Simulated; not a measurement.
Values are calculated unless marked as measured or tabulated.
All-electron atom: Bk2+ in [Rn] 5f9. Code: a radial shooting solver on a logarithmic mesh with Libxc functionals. Model: Dirac Kohn-Sham, LDA (Slater exchange, Perdew-Zunger correlation), spin-unpolarised, spherical densities, finite nucleus; open shells fill j = l - 1/2 first; Fermi nuclear charge, rms radius 5.82 fm (estimated from 0.836 A^(1/3) + 0.57 fm).

Normalised radial functions P(r) = r R(r) (large component), r in bohr:

| r | 5d5/2 |
|---|---|
| 0.0009743 | 0.0000 |
| 0.001331 | 0.0000 |
| 0.001818 | 0.0001 |
| 0.002504 | 0.0003 |
| 0.003421 | 0.0006 |
| 0.004674 | 0.0015 |
| 0.006385 | 0.0036 |
| 0.008793 | 0.0086 |
| 0.01201 | 0.0192 |
| 0.01641 | 0.0416 |
| 0.0226 | 0.0870 |
| 0.03088 | 0.1665 |
| 0.04218 | 0.2889 |
| 0.05809 | 0.4386 |
| 0.07936 | 0.5264 |
| 0.1084 | 0.4117 |
| 0.1481 | -0.0036 |
| 0.204 | -0.5595 |
| 0.2787 | -0.7160 |
| 0.3807 | -0.1302 |
| 0.5243 | 0.8443 |
| 0.7162 | 1.3071 |
| 0.9785 | 1.0150 |
| 1.347 | 0.4578 |
| 1.841 | 0.1248 |
| 2.515 | 0.0186 |
| 3.436 | 0.0013 |
| 4.731 | 0.0000 |
| 6.464 | 0.0000 |
| 8.831 | 0.0000 |

5d5/2: eigenvalue -129.81 eV, 2 radial nodes at r = 0.148, 0.398 bohr, <r> = 0.803 bohr, 90 % of the charge inside 1.17 bohr.

Timing: the calculation behind this took 0.24 s of wall time on one thread (processor not recorded).
